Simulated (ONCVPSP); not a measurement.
# An all-electron radial function and its pseudo partner (Fr (Z = 87))

Columns: radius, all-electron u(r) and pseudo u(r) of the 6p shell (level -14.66 eV) of francium in the configuration [Xe] 4f14 5d10 6s2 6p6 7s0.5; PBE, scalar-relativistic, ONCV scheme, ONCVPSP 4.0.1.

```json
{"r (bohr)": "0.148", "all-electron": "-0.1278", "pseudo": "0.0091"}
{"r (bohr)": "0.295", "all-electron": "0.2545", "pseudo": "0.0361"}
{"r (bohr)": "0.443", "all-electron": "-0.0424", "pseudo": "0.0804"}
{"r (bohr)": "0.590", "all-electron": "-0.3428", "pseudo": "0.1401"}
{"r (bohr)": "0.738", "all-electron": "-0.3698", "pseudo": "0.2136"}
{"r (bohr)": "0.885", "all-electron": "-0.2011", "pseudo": "0.2965"}
{"r (bohr)": "1.033", "all-electron": "0.0427", "pseudo": "0.3855"}
{"r (bohr)": "1.180", "all-electron": "0.2789", "pseudo": "0.4741"}
{"r (bohr)": "1.328", "all-electron": "0.4740", "pseudo": "0.5578"}
{"r (bohr)": "1.475", "all-electron": "0.6155", "pseudo": "0.6300"}
{"r (bohr)": "1.623", "all-electron": "0.7082", "pseudo": "0.6873"}
{"r (bohr)": "1.770", "all-electron": "0.7583", "pseudo": "0.7259"}
{"r (bohr)": "1.918", "all-electron": "0.7754", "pseudo": "0.7451"}
{"r (bohr)": "2.065", "all-electron": "0.7674", "pseudo": "0.7451"}
{"r (bohr)": "2.213", "all-electron": "0.7415", "pseudo": "0.7280"}
{"r (bohr)": "2.360", "all-electron": "0.7039", "pseudo": "0.6972"}
{"r (bohr)": "2.508", "all-electron": "0.6586", "pseudo": "0.6561"}
{"r (bohr)": "2.655", "all-electron": "0.6096", "pseudo": "0.6091"}
{"r (bohr)": "2.802", "all-electron": "0.5593", "pseudo": "0.5593"}
{"r (bohr)": "2.950", "all-electron": "0.5092", "pseudo": "0.5092"}
{"r (bohr)": "3.098", "all-electron": "0.4607", "pseudo": "0.4607"}
{"r (bohr)": "3.245", "all-electron": "0.4151", "pseudo": "0.4151"}
{"r (bohr)": "3.393", "all-electron": "0.3723", "pseudo": "0.3723"}
{"r (bohr)": "3.540", "all-electron": "0.3329", "pseudo": "0.3329"}
{"r (bohr)": "3.688", "all-electron": "0.2967", "pseudo": "0.2967"}
{"r (bohr)": "3.835", "all-electron": "0.2639", "pseudo": "0.2639"}
```

Task: How many radial nodes do the two functions have?

Result: The all-electron 6p function has n − l − 1 = 4 (the table is too coarse to show those close to the nucleus); the pseudo-wave has 0, since the states of the same l below it are removed with the core.

Task: At about which radius was the pseudo-wave matched?

Result: 2.95 bohr. The columns agree to 0.0005 from 2.80 bohr on; several derivatives are matched, so the curves merge somewhat inside the radius.

Task: Where does each function peak?

Result: Outermost all-electron maximum near 1.92 bohr, pseudo maximum near 1.92 bohr (to the table’s step).

Task: Is the pseudo-wave norm-conserving?

Result: Yes: the ONCV scheme keeps the norm inside the radius equal to the all-electron one, which fixes the energy derivative of the logarithmic derivative at the level.

The ONCVPSP run behind this took 6.6 s on one thread (processor not recorded).
